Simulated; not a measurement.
Reaction (silylene formation by 1,1-elimination): `C=C1CC1(F)[SiH3]` → `C=C1CC1F` + `[SiH2]`

Isolated molecules relaxed with PBE0-D4/def2-TZVP; ΔE leaves out vibrations. CBS: MP2 limit from def2 TZ/QZ plus the TZ coupled-cluster correction, frozen cores. This one scheme is used for every species. Functionals use def2-TZVPP. B3LYP here is the variant with VWN-RPA as its local correlation; programs differ in this.

`C=C1CC1(F)[SiH3]`:

Z-matrix (Å, degrees):
```
C
C 1 1.459
C 1 1.527 2 58.4
H 1 1.087 2 116.7 3 104.8
H 1 1.086 2 121.2 3 -106.5
C 2 1.315 1 149.7 3 -175.3
F 3 1.382 1 115.7 2 107.0
Si 3 1.877 1 120.6 2 -110.4
H 6 1.085 2 121.4 1 -5.2
H 6 1.085 2 121.0 1 174.1
H 8 1.485 3 109.9 1 -87.2
H 8 1.485 3 107.2 1 32.2
H 8 1.485 3 110.3 1 152.0
```

`C=C1CC1F`:

```xyz
10

C    -0.751   -1.448    0.441
C    -0.179   -0.302    0.149
C     0.977    0.596    0.272
C    -0.198    0.931   -0.618
F    -0.020    0.880   -1.971
H    -1.698   -1.730   -0.008
H    -0.293   -2.150    1.129
H     1.891    0.287   -0.228
H     1.126    1.190    1.169
H    -0.855    1.747   -0.336
```

`[SiH2]`:

```xyz
3

Si   -0.503    0.198    0.463
H    -0.405   -0.882   -0.609
H     0.908    0.684    0.146
```

```
         level  ΔE (kJ/mol)
      B3LYP-D4        227.7
           PBE        225.8
          PBE0        232.3
MP2/def2-QZVPP        250.1
```

(1) What does CCSD(T)/CBS give? (An estimate is asked.)

Largest T1 diagnostic among the species: 0.014.

Results:

(1) The program gave: +231.9 kJ/mol. The listed levels differ from it by -4.2, -6.1, 0.4, 18.2 kJ/mol.

In def2-TZVPP, CCSD(T) changes the Hartree–Fock value by +19.4 kJ/mol (the triples alone add +6.1 kJ/mol) and MP2 changes it by +40.7 kJ/mol. The D4 term adds +15.8 kJ/mol with B3LYP and +8.7 kJ/mol with PBE0; it sums over pairs of atoms, weighted by their polarisabilities, and B3LYP, whose exchange is more repulsive, gets the larger term. From PBE to PBE0 (25 % exact exchange), in def2-TZVPP and without D4, ΔE moves by +6.6 kJ/mol.

CCSD(T)/CBS has its own doubt, a few kJ/mol and more with outer-core shells, so smaller differences from it don't rank the levels.

Wall times of runs on species here (3 to 13 atoms): CCSD(T)/def2-QZVPP single point, 2.1 s on 2 threads; PBE0-D4/def2-TZVPP single point (3 runs), 0.25 to 3.8 s each on 2 to 4 threads; B3LYP-D4/def2-TZVPP single point (3 runs), 0.3 to 7 s each on 2 to 4 threads; MP2/def2-QZVPP single point (2 runs), 35 to 38 s each on 2 to 4 threads; CCSD(T)/def2-TZVPP single point (3 runs), 0.35 s to 14 min each on 2 to 4 threads; PBE0-D4/def2-TZVP vibrational analysis (2 runs), 0.9 s to 4.7 min each on 2 threads. They ran on Arm Neoverse V2 or Intel Xeon Platinum 8259CL (where recorded). Some hosts were shared, so the times are rough. The program was a development build.
